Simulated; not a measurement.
Reaction (formal exchange of groups at a Zn–C bond): `C=[CH][Zn][CH3]` + SiH₄ → `C=[CH][Zn][SiH3]` + CH₄

Program: an electronic-structure code. Geometries: PBE0-D4/def2-TZVP. ΔE: electronic, gas phase. CBS: MP2 limit from def2 TZ/QZ plus the TZ coupled-cluster correction, frozen cores. This one scheme is used for every species. DFT in def2-TZVPP. B3LYP here is the variant with VWN-RPA as its local correlation; programs differ in this. HSE06 is defined as in plane-wave codes. Scalar relativity is left out up to krypton. Each species was taken in one conformer, which may not be the lowest.

| level | ΔE (kcal/mol) | difference from CCSD(T)/CBS |
| --- | --- | --- |
| LDA (SPW92) | -11.2 | -0.9 |
| PBE-D4 | -12.6 | -2.3 |
| revPBE-D4 | -12.4 | -2.1 |
| BLYP-D4 | -11.2 | -0.9 |
| r2SCAN-D4 | -11.6 | -1.3 |
| B97M-V | -12.8 | -2.5 |
| PBE0-D4 | -12.6 | -2.3 |
| B3LYP-D4 | -11.4 | -1.1 |
| r2SCANh-D4 | -11.7 | -1.4 |
| r2SCAN0-D4 | -11.8 | -1.5 |
| HSE06-D4 | -12.6 | -2.3 |
| BHLYP-D4 | -11.5 | -1.2 |
| CAM-B3LYP-D4 | -10.2 | 0.1 |
| ωB97X-V | -10.6 | -0.3 |
| ωB97M-V | -10.6 | -0.3 |
| PBE-QIDH | -10.9 | -0.6 |
| PBE | -12.4 | -2.1 |
| revPBE | -12.7 | -2.4 |
| BLYP | -11.1 | -0.8 |
| r2SCAN | -11.6 | -1.3 |
| B3LYP | -11.2 | -0.9 |
| r2SCANh | -11.6 | -1.3 |
| r2SCAN0 | -11.8 | -1.5 |
| HSE06 | -12.5 | -2.2 |
| BHLYP | -11.1 | -0.8 |
| CAM-B3LYP | -10.1 | 0.2 |
| LC-ωPBE | -10.5 | -0.2 |
| RPA@PBE/def2-TZVPP | -8.5 | 1.8 |
| HF/def2-SVP | -12.5 | -2.2 |
| MP2/def2-SVP | -10.1 | 0.2 |
| CCSD(T)/def2-SVP | -11.4 | -1.1 |
| HF/def2-TZVPP | -11.3 | -1.0 |
| MP2/def2-TZVPP | -8.2 | 2.1 |
| SCS-MP2/def2-TZVPP | -8.3 | 2.0 |
| CCSD(T)/def2-TZVPP | -9.7 | 0.6 |
| HF/def2-QZVPP | -11.0 | -0.7 |
| MP2/def2-QZVPP | -8.4 | 1.9 |
| SCS-MP2/def2-QZVPP | -8.6 | 1.7 |
| MP2/CBS(def2) | -8.7 | 1.6 |
| CCSD/CBS(def2) | -10.4 | -0.1 |
| CCSD(T)/CBS | -10.3 | 0 |

Largest T1 diagnostic among the species: 0.014.

In def2-TZVPP, CCSD(T) changes the Hartree–Fock value by +1.6 kcal/mol (the triples alone add +0.2 kcal/mol) and MP2 changes it by +3.1 kcal/mol. Leaving LDA and LC-ωPBE aside and taking each functional with its dispersion term where it has one, the values, not all of them listed here, spread over 2.6 kcal/mol, from B97M-V to B2PLYP. LDA lies +1.3 kcal/mol from PBE without D4.

CCSD(T)/CBS has its own doubt, a few kJ/mol, so smaller differences from it don't rank the levels.

Wall-clock times of runs on species here (5 to 10 atoms): CCSD(T)/def2-SVP single point (2 runs), 0.15 to 0.2 s each on 2 threads; revPBE-D4/def2-TZVPP single point (4 runs), 0.25 to 1.7 s each on 2 to 4 threads; CAM-B3LYP-D4/def2-TZVPP single point (4 runs), 0.35 to 3.2 s each on 2 to 4 threads; r2SCAN0-D4/def2-TZVPP single point (4 runs), 0.5 to 4.2 s each on 2 to 4 threads; B97M-V/def2-TZVPP single point (4 runs), 1 to 7.5 s each on 2 to 4 threads; PBE0-D4/def2-TZVP vibrational analysis (4 runs), 1.7 s to 1.9 min each on 2 to 4 threads. They ran on AMD EPYC 7R43 or Arm Neoverse V2 (where recorded). Some hosts were shared, so the times are rough. The program was a development build.
